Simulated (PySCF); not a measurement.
# Au(PMe2H)H: computed shieldings and shifts

Au(PMe2H)H, C2H8AuP, point group Cs.

Geometry:
```csv
atom,x (Å),y (Å),z (Å)
Au1,-0.728,0.165,-2.422
P2,-0.502,0.108,-0.082
C3,0.033,-1.490,0.635
C4,0.646,1.338,0.640
H5,-1.683,0.362,0.665
H6,-0.698,-2.265,0.365
H7,0.129,-1.439,1.729
H8,1.001,-1.768,0.194
H9,1.643,1.193,0.199
H10,0.302,2.348,0.374
H11,0.711,1.249,1.734
H12,-0.854,0.200,-4.031
```

GIAO calculations in PySCF 2.14 on the PBE0-D3(BJ)/def2-SVP structure: isolated species, scalar relativity only through the core potential, equivalent atoms averaged; basis pcSseg-1 (def2-TZVP on Au).

Task: Give the isotropic shieldings (ppm) with B3LYP, PBE0.

Result: 
| atoms | environment | B3LYP | PBE0 |
| --- | --- | --- | --- |
| P2 | phosphorus bonded to 2 C, Au, H | 381.7 | 409.0 |
| C3/C4 | carbon bonded to P, 3 H | 169.7 | 175.7 |
| H5 | hydrogen on a phosphorus bonded to 2 C, Au | 27.15 | 26.95 |
| H6/H7/H8/H9/H10/H11 | hydrogen on a carbon bonded to P | 30.10 | 29.99 |
| H12 | hydrogen on an Au bonded to P | 30.12 | 29.83 |
| HOMO–LUMO gap (eV) | – | 5.87 | 6.24 |

Task: And the chemical shifts, against references computed in the same way?

Result: 
```tsv
atoms	nucleus, reference	B3LYP	PBE0
P2	³¹P, H3PO4	-84.2	-98.9
C3/C4	¹³C, TMS	9.5	8.7
H5	¹H, TMS	4.24	4.32
H6/H7/H8/H9/H10/H11	¹H, TMS	1.28	1.28
H12	¹H, TMS	1.27	1.44
```

Task: Which part of the shielding of P2 depends on the functional?

Result: Diamagnetic: B3LYP 968, PBE0 967 ppm; paramagnetic: B3LYP -586, PBE0 -558 ppm. The diamagnetic part, set mainly by inner electrons, hardly moves; the paramagnetic part goes with low-lying magnetically allowed excitations and carries the spread.

Au is described by an effective core potential, so it has no shielding of its own here; spin–orbit effects on the atoms bonded to it, which can be large, are absent, and the values of these neighbours are rough. Experimental scales use liquid or dissolved standards, which lie at an offset from isolated H3PO4.

Wall times with 12 atoms in the input: B3LYP/pcSseg-1 Au:def2-TZVP NMR shielding, 18 s; PBE0/pcSseg-1 Au:def2-TZVP NMR shielding, 27 s. They ran on one thread (processor not recorded). This isn't a like-for-like benchmark.
